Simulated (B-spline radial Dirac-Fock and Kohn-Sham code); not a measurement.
## Magnetic form factor of the 6d shell of Hs

System: neutral hassium in the configuration [Rn] 5f14 6d6 7s1 7p1 (not the ground configuration).

The computed values come from a radial finite-basis atomic code: Dirac-Fock orbitals of the configuration average with a finite nucleus. ⟨j_K⟩ is the integral of the 6d radial density with the spherical Bessel function j_K(4πsr), s = sin θ/λ.

```
s (Å⁻¹)     ⟨j0⟩     ⟨j2⟩     ⟨j4⟩
      0   1.0000   0.0000   0.0000
   0.05   0.9168   0.0326   0.0005
    0.1   0.7087   0.1074   0.0064
   0.15   0.4631   0.1793   0.0233
    0.2   0.2505   0.2183   0.0493
   0.25   0.1007   0.2197   0.0769
    0.3   0.0127   0.1935   0.0988
   0.35  -0.0279   0.1534   0.1112
    0.4  -0.0381   0.1106   0.1138
   0.45  -0.0317   0.0720   0.1081
    0.5  -0.0185   0.0411   0.0966
    0.6   0.0072   0.0041   0.0662
    0.7   0.0201  -0.0073   0.0370
    0.8   0.0208  -0.0053   0.0158
    0.9   0.0152   0.0011   0.0035
      1   0.0081   0.0069  -0.0016
    1.1   0.0024   0.0101  -0.0022
    1.2  -0.0011   0.0108  -0.0004
    1.4  -0.0022   0.0075   0.0043
    1.6   0.0003   0.0029   0.0065
```

Radial moments of the shell: ⟨r²⟩ = 4.737, ⟨r⁴⟩ = 41.34, ⟨r⁶⟩ = 641.6 in powers of bohr.
